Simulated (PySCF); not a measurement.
# Finite-field polarisability of Ar²⁺ (argon, charge +2)

[Ne] 3s2 3p4, high-spin 3P determinant. Calculation: PySCF 2.14, in aug-cc-pV(T+d)Z with one added diffuse shell each of s, p, d, f type (7s6p5d3f, 71 functions); no relativity, point nucleus. Frozen: [Ne]. Energy changes in a uniform field (μhartree):

| axis | F (au) | HF | MP2 | CCSD | CCSD(T) |
| --- | --- | --- | --- | --- | --- |
| x | 0.0064 | -99.578 | -98.349 | -97.805 | -97.772 |
| x | 0.0128 | -398.339 | -393.426 | -391.257 | -391.127 |
| y | 0.0066 | -101.409 | -101.562 | -101.385 | -101.458 |
| y | 0.0132 | -405.699 | -406.314 | -405.603 | -405.896 |

By symmetry the remaining axis equals x.

(1) Derive α along x at CCSD(T) from the two fields.

(2) And the mean polarisability at each level?

## Answers

(1) With ΔE = −αF²/2 − γF⁴/24, α = −(16 ΔE(F) − ΔE(2F))/(6F²) = 4.774 bohr³.

(2) The components xx, yy, zz at CCSD(T) are 4.774, 4.658, 4.774, the third axis being equal by symmetry to one of the two computed. Means: HF 4.793, MP2 4.756, CCSD 4.735, CCSD(T) 4.735 bohr³.
